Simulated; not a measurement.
A set of 12 reactions (substitution), with CCSD(T)/CBS values in kJ/mol:

| reaction | ΔE |
| --- | --- |
| `NC/N=C/S` + `CBS` → `CBSCN` + `N=CS` | -6.9 |
| `[F][AlH][CH2][SiH2]S` + H–F → `F[CH2][AlH][F]` + `[SiH3]S` | 182.5 |
| `[AlH2][C]1(Cl)BO1` + HCl → `ClC1(Cl)BO1` + `[AlH3]` | 80.8 |
| `C[CH]([AlH2])CN` + NH₃ → `CC(N)CN` + `[AlH3]` | 41.0 |
| `[CH3][Zn][CH2]Cl` + `OC(F)[SeH]` → `COC(F)[SeH]` + `Cl[CH2][ZnH]` | 83.9 |
| `BC([SiH3])OC` + `F[Si](S)(Cl)Cl` → `CS[Si](F)(Cl)Cl` + `BC(O)[SiH3]` | -35.9 |
| `OC[SiH2]O` + `O[SiH2]O` → `OCO[SiH2]O` + `O[SiH3]` | 32.6 |
| `C/N=C(\C)N` + `BC(O)[SiH3]` → `BC([SiH3])OC` + `CC(=N)N` | 14.3 |
| `FC(F)(F)CC(Cl)Cl` + `OBCl` → `FC(F)(F)COBCl` + `ClCCl` | 63.8 |
| `FCC(Br)I` + H–F → `FCC(F)I` + HBr | 27.4 |
| `NB(O)NCF` + HI → `FCI` + `NB(N)O` | 17.9 |
| `C/C=C/CF` + HCl → `C/C=C/CCl` + H–F | -30.1 |

Program: an electronic-structure code. Geometries: PBE0-D4/def2-TZVP. ΔE: electronic, gas phase. CCSD(T)/CBS adds triple-zeta CCSD(T) − MP2 to the extrapolated MP2 energy (def2 sets, frozen cores). This one scheme is used for every species. Double bonds are as drawn, so ΔE can hold a change between cis and trans. DFT in def2-TZVPP. Elements past krypton have def2 core potentials. For Br, I, Se outer-core shells are correlated without core-valence functions, which leaves a few kJ/mol of doubt a bond. Scalar relativity is left out up to krypton. One conformer a species, not always the lowest. Close contacts that the SMILES don't draw, and that count in the energies: S···Al 2.56 Å in `[F][AlH][CH2][SiH2]S`.

Question: Give the mean, mean absolute and largest difference (level minus CCSD(T)/CBS, kJ/mol) for: PBE-D4, r2SCAN-D4, PBE0-D4, ωB97M-V, PBE, r2SCAN, PBE0, CCSD/def2-TZVPP, CCSD(T)/def2-TZVPP, HF/def2-QZVPP, MP2/def2-QZVPP, HF/CBS(def2), MP2/CBS(def2), CCSD/CBS(def2). (An estimate is asked.)

Answer: Computed: 
```json
{"level": "PBE-D4", "mean": "-2.6", "mean absolute": "4.7", "largest": "-15.7"}
{"level": "r2SCAN-D4", "mean": "-2.2", "mean absolute": "5.3", "largest": "-22.2"}
{"level": "PBE0-D4", "mean": "-1.7", "mean absolute": "3.9", "largest": "-13.8"}
{"level": "ωB97M-V", "mean": "-2.2", "mean absolute": "5.9", "largest": "-17.0"}
{"level": "PBE", "mean": "-3.8", "mean absolute": "6.6", "largest": "-21.9"}
{"level": "r2SCAN", "mean": "-2.5", "mean absolute": "5.7", "largest": "-23.5"}
{"level": "PBE0", "mean": "-2.8", "mean absolute": "5.4", "largest": "-19.2"}
{"level": "CCSD/def2-TZVPP", "mean": "-1.7", "mean absolute": "6.6", "largest": "-12.1"}
{"level": "CCSD(T)/def2-TZVPP", "mean": "-0.8", "mean absolute": "4.6", "largest": "8.6"}
{"level": "HF/def2-QZVPP", "mean": "-11.1", "mean absolute": "19.1", "largest": "-52.6"}
{"level": "MP2/def2-QZVPP", "mean": "2.8", "mean absolute": "5.5", "largest": "13.7"}
{"level": "HF/CBS(def2)", "mean": "-11.1", "mean absolute": "19.0", "largest": "-52.7"}
{"level": "MP2/CBS(def2)", "mean": "3.2", "mean absolute": "7.4", "largest": "16.3"}
{"level": "CCSD/CBS(def2)", "mean": "-0.8", "mean absolute": "2.0", "largest": "-6.7"}
```

The largest T1 diagnostic in the set is 0.015, for `[AlH2][C]1(Cl)BO1` (customary mark 0.02).

CCSD(T)/CBS is a level of theory with its own doubt, and the functionals carry their triple-zeta basis error, so these figures describe this set and don't rank the functionals.

Wall-clock times of runs on species here (2 to 15 atoms): PBE-D4/def2-TZVPP single point (42 runs), 0.2 to 9 s each on 2 to 4 threads, plus one NVIDIA H100 GPU for 2 of the runs; r2SCAN-D4/def2-TZVPP single point (42 runs), 0.5 to 15 s each on 2 to 4 threads, plus one NVIDIA H100 GPU for 2 of the runs; CCSD(T)/def2-QZVPP single point (10 runs), 0.75 s to 4.8 min each on 2 to 4 threads, plus one NVIDIA H100 GPU for 2 of the runs; wB97M-V/def2-TZVPP single point (42 runs), 0.55 to 36 s each on 2 to 4 threads, plus one NVIDIA H100 GPU for 2 of the runs; PBE0-D4/def2-TZVP relaxation (42 runs), 0.65 s to 2 min each on 2 to 4 threads, plus one NVIDIA H100 GPU for 3 of the runs; PBE0-D4/def2-TZVP vibrational analysis (31 runs), 1.2 s to 5.5 min each on 2 to 4 threads, plus one NVIDIA H100 GPU for 2 of the runs. They ran on various AMD EPYC, Arm Neoverse and Intel Xeon processors (where recorded). Some hosts and some GPUs were shared, and the program was a development build.
